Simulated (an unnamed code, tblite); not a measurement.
Isomers of Cs3H2 (doublet), found by a short tight-binding search and relaxed with PBE-D4/def2-TZVP in the unnamed code.

In the def2 sets Cs takes a core potential; there is no spin–orbit coupling. The xTB rows come from tblite. HSE06 is defined as in plane-wave codes, on full-range PBE exchange. Correlated methods freeze no core orbitals; core or outer-core shells of Cs are correlated, in sets that lack core-valence functions.

Other spin states were run for one of them alone.

A:

```xyz
5

Cs    2.185   -0.073   -0.278
Cs   -1.721    1.743   -0.520
Cs   -0.738   -3.209    1.511
H     0.855    2.161   -1.078
H    -0.581   -0.622    0.365
```

B:

```csv
atom,x (Å),y (Å),z (Å)
Cs1,1.779,1.411,0.976
Cs2,-2.665,0.985,-1.476
Cs3,-0.136,-3.189,-0.035
H4,-0.507,2.076,-0.315
H5,1.529,-1.283,0.851
```

Q: Estimate their order by electronic energy at CCSD(T)/def2-TZVPP, counted from the lowest.

A: A (0.0) < B (3.4), in kcal/mol.

Q: Do the other levels pick the same lowest one?

A: Not GFN1-xTB, GFN2-xTB. Energies above each level's lowest (kcal/mol):

```json
{"level": "GFN1-xTB", "A": "1.2", "B": "0.0"}
{"level": "GFN2-xTB", "A": "8.7", "B": "0.0"}
{"level": "HF/def2-TZVPP", "A": "0.0", "B": "1.8"}
{"level": "PBE-D4/def2-TZVP", "A": "0.0", "B": "3.7"}
{"level": "r2SCAN-D4/def2-TZVP", "A": "0.0", "B": "3.7"}
{"level": "PBE0-D4/def2-TZVP", "A": "0.0", "B": "3.7"}
{"level": "HSE06-D4/def2-TZVP", "A": "0.0", "B": "3.7"}
{"level": "ωB97X-V/def2-TZVP", "A": "0.0", "B": "3.1"}
{"level": "MP2/def2-TZVPP", "A": "0.0", "B": "3.8"}
{"level": "CCSD/def2-TZVPP", "A": "0.0", "B": "3.3"}
{"level": "CCSD(T)/def2-TZVPP", "A": "0.0", "B": "3.4"}
```
Point groups (tolerance 0.1 Å): A Cs, B C2v. Lower isomers may exist.

Timing: 16 timed runs behind this (inputs of 5 atoms), on Arm Neoverse V2. Among them: PBE0-D4/def2-TZVP single point in the unnamed code (2 runs), 2.4 to 5.5 s each on 4 threads; r2SCAN-D4/def2-TZVP single point in the unnamed code (2 runs), 4.6 to 5.5 s each on 4 threads; CCSD(T)/def2-TZVPP single point in the unnamed code (2 runs), 54 to 58 s each on 4 threads. The hosts were shared, so the times are rough. The unnamed code was a development build.
